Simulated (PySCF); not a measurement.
## Deuteron quadrupole couplings in `CS(=O)(=O)[C@@H]1CC(=O)O1`

C4H6O4S.
Z-matrix (Å and degrees, GFN2-xTB geometry), rows numbered from 1:
```
C 
S   1  1.8057
O   2  1.4353  1  109.90
O   2  1.4332  1  109.67  3  -131.36
C   2  1.8497  1  103.33  3   114.63
C   5  1.5240  2  112.11  1   144.82
C   6  1.5168  5   83.05  2  -107.52
O   7  1.1811  6  137.85  5   178.63
O   7  1.3751  6   93.51  5    -1.93
H   1  1.0822  2  107.61  3  -165.28
H   1  1.0817  2  107.99  3   -44.36
H   1  1.0830  2  107.42  3    75.30
H   5  1.0877  2  110.00  1   -78.39
H   6  1.0868  5  117.17  2   137.33
H   6  1.0888  5  114.13  2     5.74
```

Level: PBE0/pcSseg-1 (PySCF, non-relativistic); Q(2H) = 0.00286 b; rigid geometry, the same for H and D, with no vibrational averaging.

Question: What are Vzz, η and χzz (234.96 MHz × Q × Vzz) at all hydrogens?

Answer: 
```tsv
atom	bonded to	bond length (Å)	Vzz (au)	η	χzz (kHz)
H10	C1	1.082	0.3132	0.04	210
H11	C1	1.082	0.3188	0.05	214
H12	C1	1.083	0.3177	0.05	214
H13	C5	1.088	0.2994	0.03	201
H14	C6	1.087	0.3128	0.02	210
H15	C6	1.089	0.2999	0.04	202
```

Question: A static deuteron (I = 1) shows a doublet split by (3/2)χ, (3/4)χ(1 + η) and (3/4)χ(1 − η) with the field along z, y and x of the gradient. What are these for H11?

Answer: With |χ| = 214.2 kHz and η = 0.048: 321, 168 and 153 kHz, to first order and without motion.

Isolated species at its GFN2-xTB geometry (one conformer only). GFN2-xTB bond lengths can be off by several hundredths of an ångström, more for odd bonds, and the gradients follow them. These gradients aren't converged with respect to the basis.

The PBE0/pcSseg-1 NMR shielding run behind this (15 atoms in its input) needed 57 s of wall time on one thread of Arm Neoverse N1, with a peak memory of 0.81 GiB. The host was shared with other jobs.
